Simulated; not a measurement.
The actinium ion Ac57+, 32 electrons, occupied as [Ar] 3d10 4s2 4p2.

All-electron calculation, non-relativistic Kohn-Sham, LB94 model potential, spin-polarised, spherical densities, point nucleus; open shells are filled with parallel spins first (spin-orbit coupling, left out, can overturn this in heavy ions); relativity is left out, which matters for an element this heavy. Program: a radial shooting solver on a logarithmic mesh with Libxc functionals.

Energy parts (hartree):
| part | energy |
|---|---|
| kinetic | 21145.1313 |
| electron-nucleus | -45632.6777 |
| Hartree | 3644.4768 |
(The LB94 potential has no energy functional, so no total or exchange-correlation energy is given.)

Orbitals (lengths in bohr, moments of r in powers of bohr):
1s up: occ. 1; eigenvalue (hartree) -3574.302; <r^4> 3.733e-07
1s down: occ. 1; eigenvalue (hartree) -3574.299; <r^4> 3.733e-07
2s up: occ. 1; eigenvalue (hartree) -713.9619; <r^4> 0.00005808
2s down: occ. 1; eigenvalue (hartree) -713.9140; <r^4> 0.00005808
2p up: occ. 3; eigenvalue (hartree) -694.6921; <r^4> 0.00003599
2p down: occ. 3; eigenvalue (hartree) -694.6051; <r^4> 0.00003600
3s down: occ. 1; eigenvalue (hartree) -260.8701; <r^4> 0.001725
3s up: occ. 1; eigenvalue (hartree) -260.8643; <r^4> 0.001721
3p up: occ. 3; eigenvalue (hartree) -251.7650; <r^4> 0.001482
3p down: occ. 3; eigenvalue (hartree) -251.7500; <r^4> 0.001486
3d up: occ. 5; eigenvalue (hartree) -235.1188; <r^4> 0.0009302
3d down: occ. 5; eigenvalue (hartree) -235.0941; <r^4> 0.0009321
4s up: occ. 1; eigenvalue (hartree) -132.4373; <r^4> 0.02136
4s down: occ. 1; eigenvalue (hartree) -132.2559; <r^4> 0.02121
4p up: occ. 2; eigenvalue (hartree) -128.3675; <r^4> 0.02054
4p down: occ. 0; eigenvalue (hartree) -128.2133; <r^4> 0.02038

The highest occupied level is 4p up at -3493.1 eV. The electron density at the nucleus is 5.096e+05 e/bohr^3. For comparison, the ionisation energy in NIST's Atomic Spectra Database is 3811 eV (theoretical). In exact Kohn-Sham theory the highest level is minus the ionisation energy, but local and semilocal functionals leave it too shallow, through self-interaction and a potential that decays too fast; potentials with the right tail come closer.

The calculation behind this took 0.13 s (wall time) on one thread (processor not recorded).
